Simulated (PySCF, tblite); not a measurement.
Isomers of C6H9Cl2NSi, one GFN2-xTB conformer each. Single-point energies are computed at PBE0/pcSseg-1 (PySCF, gas phase, no added dispersion term), electronic only.

```json
{"SMILES": "C=C(C)[Si@@H](C#N)CC(Cl)Cl", "GFN2-xTB relative energy (kcal/mol)": "3.7"}
{"SMILES": "N#C[Si@H](CC(Cl)Cl)C1CC1", "GFN2-xTB relative energy (kcal/mol)": "0.0"}
```

Conformers: `[CH2:1]=[C:2]([CH3:3])[Si@@H:4]([C:5]#[N:6])[CH2:7][CH:8]([Cl:9])[Cl:10]` with C1–C2–Si4–C5 -129°, C2–Si4–C7–C8 -159°, Si4–C7–C8–Cl9 -55°; `[N:1]#[C:2][Si@H:3]([CH2:4][CH:5]([Cl:6])[Cl:7])[CH:8]1[CH2:9][CH2:10]1` with C2–Si3–C4–C5 40°, Si3–C4–C5–Cl6 55°, C2–Si3–C8–C9 -153°.

**Question.** What does PBE0/pcSseg-1 give for the same structures?

**Answer.** 
```tsv
SMILES	PBE0/pcSseg-1 E (Eh)	PBE0/pcSseg-1 (kcal/mol)	GFN2-xTB (kcal/mol)	point group
C=C(C)[Si@@H](C#N)CC(Cl)Cl	-1497.82644	0.0	3.7	C1
N#C[Si@H](CC(Cl)Cl)C1CC1	-1497.82263	2.4	0.0	C1
```

GFN2-xTB puts N#C[Si@H](CC(Cl)Cl)C1CC1 lowest instead. As drawn, the lower has a C=C bond outside aromatic rings, which the higher lacks; the higher has a three-membered ring, which the lower lacks. Neighbours under 2.5 kcal/mol apart (C=C(C)[Si@@H](C#N)CC(Cl)Cl and N#C[Si@H](CC(Cl)Cl)C1CC1) can change places with a better method, another conformer or zero-point energy.

**Question.** Which frontier levels, dipoles and rotational constants go with these structures?

**Answer.** 
```tsv
SMILES	HOMO (eV, PBE0/pcSseg-1)	LUMO (eV)	dipole (D)	A, B, C (MHz)
C=C(C)[Si@@H](C#N)CC(Cl)Cl	-8.23	-0.95	4.30	1295, 452.7, 392.0
N#C[Si@H](CC(Cl)Cl)C1CC1	-8.60	-0.54	4.71	1323, 433.9, 384.1
```

**Question.** What happens when harmonic zero-point energies from GFN2-xTB frequencies are added?

**Answer.** 
```csv
SMILES,ZPE (kcal/mol),electronic (kcal/mol),with ZPE (kcal/mol)
C=C(C)[Si@@H](C#N)CC(Cl)Cl,83.1,0.0,0.0
N#C[Si@H](CC(Cl)Cl)C1CC1,84.2,2.4,3.5
```

The zero-point energies span 1.1 kcal/mol. The order is unchanged.

**Question.** As an exercise, what shares would exp(−E/RT) give at 1000 K from these electronic energies alone (no entropy, no degeneracies)?

**Answer.** RT = 1.987 kcal/mol: C=C(C)[Si@@H](C#N)CC(Cl)Cl 76.9 %, N#C[Si@H](CC(Cl)Cl)C1CC1 23.1 %.

Wall-clock times with 19 atoms in the input: PBE0/pcSseg-1 NMR shielding in PySCF (2 runs), 1.7 to 1.8 min each. They ran on one thread of Arm Neoverse N1. The hosts were shared with other jobs, which can slow a run.
